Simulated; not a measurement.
The numbers below are computed, except where a source is named.
Species: the americium ion Am47+. Configuration: [Kr] 4d9 4f2 5p1 (not the ground configuration). Level of theory: non-relativistic Kohn-Sham, r2SCAN, spin-polarised, spherical densities, point nucleus; open shells are filled with parallel spins first (spin-orbit coupling, left out, can overturn this in heavy ions); meta-GGA in the generalised Kohn-Sham scheme; relativity is left out, which matters for an element this heavy (a radial shooting solver on a logarithmic mesh with Libxc functionals).

Radial electron density D(r) = 4 pi r^2 rho(r):

| r (bohr) | D(r) (e/bohr) | spin D(r) |
|---|---|---|
| 0.001298 | 10.24 | -0.0000294 |
| 0.001487 | 12.97 | -0.0000268 |
| 0.00169 | 16.12 | -0.0000168 |
| 0.001921 | 19.94 | 0.00000622 |
| 0.002183 | 24.50 | 0.0000520 |
| 0.002481 | 29.91 | 0.000136 |
| 0.00282 | 36.24 | 0.000284 |
| 0.003205 | 43.52 | 0.000534 |
| 0.003642 | 51.76 | 0.000949 |
| 0.00414 | 60.87 | 0.00162 |
| 0.004705 | 70.69 | 0.00270 |
| 0.005348 | 80.95 | 0.00439 |
| 0.006078 | 91.24 | 0.00701 |
| 0.006908 | 101.0 | 0.0110 |
| 0.007851 | 109.8 | 0.0170 |
| 0.008923 | 116.7 | 0.0258 |
| 0.01014 | 121.4 | 0.0385 |
| 0.01162 | 123.6 | 0.0578 |
| 0.01321 | 123.0 | 0.0829 |
| 0.01501 | 120.5 | 0.116 |
| 0.01706 | 117.3 | 0.159 |
| 0.01939 | 115.2 | 0.212 |
| 0.02204 | 115.9 | 0.275 |
| 0.02504 | 121.0 | 0.344 |
| 0.02846 | 131.0 | 0.418 |
| 0.03235 | 144.9 | 0.493 |
| 0.03677 | 159.8 | 0.570 |
| 0.04179 | 172.0 | 0.657 |
| 0.0475 | 177.9 | 0.777 |
| 0.05398 | 175.8 | 0.962 |
| 0.06135 | 167.4 | 1.25 |
| 0.06973 | 157.3 | 1.67 |
| 0.07925 | 151.6 | 2.19 |
| 0.0908 | 154.1 | 2.78 |
| 0.1032 | 161.9 | 3.24 |
| 0.1173 | 166.7 | 3.54 |
| 0.1333 | 159.8 | 3.84 |
| 0.1515 | 138.7 | 4.50 |
| 0.1722 | 110.3 | 5.97 |
| 0.1957 | 87.46 | 8.39 |
| 0.2224 | 79.34 | 11.2 |
| 0.2528 | 83.53 | 13.1 |
| 0.2873 | 87.92 | 12.9 |
| 0.3266 | 81.32 | 10.5 |
| 0.3712 | 62.61 | 7.33 |
| 0.4218 | 39.65 | 4.94 |
| 0.4794 | 21.11 | 3.92 |
| 0.5449 | 10.16 | 3.58 |
| 0.6193 | 4.863 | 2.96 |
| 0.7096 | 2.202 | 1.84 |
| 0.8064 | 0.9053 | 0.852 |
| 0.9166 | 0.2843 | 0.279 |
| 1.042 | 0.06292 | 0.0626 |
| 1.184 | 0.009277 | 0.00926 |
| 1.346 | 0.0008662 | 0.000866 |

D(r) has 4 maxima, at r = 0.0120, 0.0490, 0.117, 0.287 bohr, and minima at 0.0202, 0.0818, 0.224 bohr, inside which lie 1.90, 11.58, 29.79 electrons.

Time and hardware: the run behind this needed 0.14 s on one thread (processor not recorded).
